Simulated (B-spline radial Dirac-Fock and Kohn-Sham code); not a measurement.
**How the binding energies of Es⁵⁸⁺ add up**

System: Es⁵⁸⁺ in the configuration [Kr] 4d5; nuclear rms radius 5.8505 fm (A = 252).

The computed values come from a radial B-spline solver: relaxed Dirac-Fock hole states (ΔSCF) with Breit and QED corrections and a finite nucleus. No correlation. Energies are counted from the vacuum level.

All terms are in eV, carry their sign (relaxation lowers the binding energy) and add up to the binding energy; ⟨r⟩ is the mean radius of the orbital in the initial state.

```
  subshell  −ε (Koopmans)  relaxation    Gaunt  retardation  self-energy  vacuum polarisation  binding energy  ⟨r⟩ (bohr)
    K (1s)       142720.1      -74.01  -693.21        68.08      -463.46               129.67        141687.1       0.012
   L1 (2s)        30246.5      -30.38   -89.94         7.41       -80.02                21.89         30075.4       0.050
L2 (2p1/2)        29330.2      -36.47  -148.16        13.14       -10.25                 3.39         29151.8       0.040
L3 (2p3/2)        23770.7      -29.20   -90.70        22.28        -7.53                -0.61         23665.0       0.051
   M1 (3s)        10205.9       -8.26   -20.15         1.82       -19.28                 5.31         10165.3       0.130
M2 (3p1/2)         9795.9       -9.47   -31.98         2.38        -3.03                 0.92          9754.8       0.122
M3 (3p3/2)         8443.6       -7.28   -19.54         4.96        -2.19                -0.19          8419.4       0.140
M4 (3d3/2)         7822.7       -9.70   -14.45         1.41         1.07                -0.22          7800.9       0.121
M5 (3d5/2)         7561.2       -8.86   -10.50         1.55         0.43                -0.20          7543.6       0.126
   N1 (4s)         4700.4       -1.34    -6.67         0.72        -6.25                 1.73          4688.6       0.264
N2 (4p1/2)         4506.5       -1.51   -10.20         0.85        -0.97                 0.31          4495.0       0.259
N3 (4p3/2)         4062.8       -1.15    -6.26         1.74        -0.73                -0.06          4056.3       0.287
 N4,5 (4d)         3735.7       -1.26    -3.70         0.63         0.20                -0.07          3731.5       0.282
```

For the deepest level, K (1s), the Breit terms make up -0.441 % of the binding energy, QED -0.236 % and orbital relaxation -0.052 %.

Going to the tabulated ground configuration of the next ion removes an electron from N4,5 (4d), computed at 3731.5 eV. NIST lists 3694 ± 6 eV as the ionisation energy of this species (theoretical), -37.48 eV from the computed value. Where a p, d or f shell is open in either ion the computed value averages over both j values and all terms, while the table refers to the lowest levels; that difference holds spin-orbit splitting (largest in heavy or highly charged ions), term energies where several electrons share open shells, and correlation, and it can reach 10 % or more.
